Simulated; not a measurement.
Results of a calculation; reference values are marked as such.
Species: Ar. Configuration: [He] 2s2 2p4 3s2 3p6 4p2 (not the ground configuration).

Level of theory: Dirac Kohn-Sham, exchange-only LDA, spin-unpolarised, spherical densities, finite nucleus; open shells are shared between the two j in proportion to 2j + 1; Fermi nuclear charge, rms radius 3.4274 fm (a radial shooting solver on a logarithmic mesh with Libxc functionals).

Energy parts (eV):
total: -13797.026
kinetic: 13899.091
electron-nucleus: -32424.171
Hartree: 5414.275
exchange: -686.221

Orbitals (lengths in bohr, moments of r in powers of bohr; r(90%) holds 90 % of the orbital's charge):
orbital      occ.  eigenvalue (eV)      <r>     <r^2>  r(90%)  small-component weight
1s1/2           2        -3212.027  0.08585  0.009909   0.153                4.10e-03
2s1/2           2        -361.3305   0.4000    0.1891   0.621                7.14e-04
2p1/2     1.33333        -302.4348   0.3554    0.1557   0.584                6.96e-04
2p3/2     2.66667        -299.9414   0.3575    0.1574   0.587                6.92e-04
3s1/2           2         -44.0320    1.230     1.746    1.84                1.50e-04
3p1/2           2         -28.5590    1.315     2.039    2.03                1.30e-04
3p3/2           4         -28.2633    1.322     2.060    2.04                1.28e-04
4p1/2    0.666667          -1.7361    5.214     31.59    7.96                1.09e-05
4p3/2     1.33333          -1.7191    5.238     31.87    7.99                1.08e-05

The highest occupied level is 4p3/2 at -1.719 eV. Summed over all electrons, <r^2> = 80.39 bohr^2, which gives a Langevin (diamagnetic) susceptibility term of -63.7 x 10^-6 cm^3/mol. The density falls to 0.001 e/bohr^3 at r = 5.44 bohr.

The run behind this took 0.08 s on one thread (processor not recorded).
